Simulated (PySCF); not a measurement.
Species: C7H9PSi.
Bonds: C1–C2 (triple), C2–P3, P3–C4, C4–C5, C4–C6 (double), C6–C7, C7–C8 (double), C8–Si9, P3–C8. Hydrogens: H10 on C1; H11, H12, H13 on C5; H14 on C6; H15 on C7; H16, H17, H18 on Si9.

Probes without a nucleus sit at each ring's centroid and 1 Å off its mean plane on both sides; NICS is minus the shielding there, NICSzz its component along the normal. Level: GIAO CAM-B3LYP/pcSseg-1 (PySCF, non-relativistic, gas phase) on the PBE0-D3(BJ)/def2-SVP geometry, one conformer.

Ring bond lengths (Å): P3–C4 1.819, C4–C6 1.359, C6–C7 1.452, C7–C8 1.365, C8–P3 1.811.

Problem. Give the NICS values of each ring in ppm.

Solution. 
| ring | type | NICS(0) | NICS(1), two faces | NICS(1)zz, two faces | rms pucker (Å) | centre to ring atoms, mean (Å) |
| --- | --- | --- | --- | --- | --- | --- |
| P3–C4–C6–C7–C8 | 5-membered ring with P; bonds drawn aromatic by RDKit's count | -3.2 | -4.8 / -5.8 | -8.5 / -9.0 | 0.06 | 1.32 |

Problem. What do they say, and how far can they be read as aromaticity?

Solution. 
- P3–C4–C6–C7–C8: mean NICS(1)zz -8.8 ppm, shielded. The ring is puckered (0.06 Å rms).

Problem. What does the geometric index give? Use HOMA with the parameters of Krygowski (1993).

Solution. 
- P3–C4–C6–C7–C8: HOMA 0.07; the largest term is that of P3–C4, α(R − Ropt)² = 1.73.

Problem. What is the mean of the two in-plane components of NICS at the second NICS(1) probe listed for ring P3–C4–C6–C7–C8, 1 Å off the ring?

Solution. The isotropic value is a third of the trace: (3 × -5.8 − (-9.0))/2 = -4.2 ppm.

Problem. How shielded are the nuclei of the rings and their hydrogens (means over atoms taken as equivalent)?

Solution. 
```
atoms                 environment  σ isotropic (ppm)
   P3             ring phosphorus              318.0
   C4     unsaturated ring carbon               10.1
   C6  unsaturated ring CH carbon               39.1
   C7  unsaturated ring CH carbon               21.2
   C8     unsaturated ring carbon               36.9
  H14          hydrogen on carbon              24.73
  H15          hydrogen on carbon              24.22
```

Problem. How do the values depend on the level or the medium?

Solution. 
| level | NICS(0), P3–C4–C6–C7–C8 | mean NICS(1)zz, P3–C4–C6–C7–C8 |
| --- | --- | --- |
| CAM-B3LYP/pcSseg-1, gas | -3.2 | -8.8 |
| PBE0/pcSseg-1, gas | -3.7 | -9.4 |
| PBE0/pcSseg-1, IEF-PCM chloroform | -3.6 | -9.2 |
| PBE0/pcSseg-1, IEF-PCM water | -3.5 | -9.2 |

The geometry is the same throughout; the continuum's cavity takes Bondi-type radii × 1.2.

On one thread of an Arm Neoverse V1, no GPU, on a shared host, this took 50 s wall and 1.2 GiB of memory at its peak. This is the whole shielding run at CAM-B3LYP/pcSseg-1, SCF included.
